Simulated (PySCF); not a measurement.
## A survey of 29Si NMR shifts

- GFN2-xTB geometry
- σ from GIAO-PBE0/pcSseg-1
- program: PySCF
- no solvent model, one computed conformer, equivalent nuclei averaged, no relativistic terms

Shieldings were converted by a linear fit to measured shifts: 29Si (scatter 8.9 ppm rms, 25.8 ppm with the 6 outliers that the fit left out vs TMS, solution or neat liquid). Occasional misses reach two or three times the rms, and more in compound classes unlike the fitted ones.

(1) Give the 29Si shifts of `O=C(O)[SiH2]C/C([SiH3])=C\F`, `C=CC(C=C)[SiH2]P`.

(2) Order these by 29Si shift, lowest first.
A. C[C@H]1[SiH2]C=C1C#CC(Cl)Cl
B. C=C(C)[SiH2]Cl
C. C#C[C@@H](C)[C@@H]1SC[Si@@H]1F

Answers

(1) 
```tsv
compound	environment	δ (ppm)
[O:1]=[C:2]([OH:3])[SiH2:4][CH2:5]/[C:6]([SiH3:7])=[CH:8]\[F:9]	Si4: silicon bonded to 2 C, 2 H	-59.2
[O:1]=[C:2]([OH:3])[SiH2:4][CH2:5]/[C:6]([SiH3:7])=[CH:8]\[F:9]	Si7: silicon bonded to C, 3 H	-67.8
C=CC(C=C)[SiH2]P	silicon bonded to C, P, 2 H	-38.8
```

(2) A (-38.6 ppm, silicon bonded to 2 C, 2 H, in a 4-membered ring), B (-22.0 ppm, silicon bonded to C, Cl, 2 H), C (7.3 ppm, silicon bonded to 2 C, F, H, in a 4-membered ring).

Time and hardware: 5 timed runs behind this (PBE0/pcSseg-1 NMR shielding; inputs of 12 to 18 atoms) needed 39 to 91 s of wall time each (median 53 s), on one thread of various Arm Neoverse and Intel Xeon processors. The hosts were shared, so the times are rough.
